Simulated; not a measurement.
Species: the mendelevium ion Md+. Configuration: [Rn] 5f11 6d2 7s1 (not the ground configuration). Calculated with a radial shooting solver on a logarithmic mesh with Libxc functionals: scalar-relativistic Kohn-Sham, r2SCAN, spin-unpolarised, spherical densities, finite nucleus; meta-GGA in the generalised Kohn-Sham scheme; Fermi nuclear charge, rms radius 5.89 fm (estimated from 0.836 A^(1/3) + 0.57 fm).

X-ray form factor f0, the Fourier transform of the density (f0(0) = 100):

sin(theta)/lambda (1/angstrom),f0 (electrons)
0.05,98.716
0.1,95.367
0.15,90.930
0.2,86.119
0.25,81.289
0.3,76.621
0.4,68.171
0.5,61.113
0.6,55.287
0.8,46.267
1,39.607
1.25,33.325
1.5,28.314
2,20.622

Time and hardware: the calculation behind this took 0.17 s (wall time) on one thread (processor not recorded).
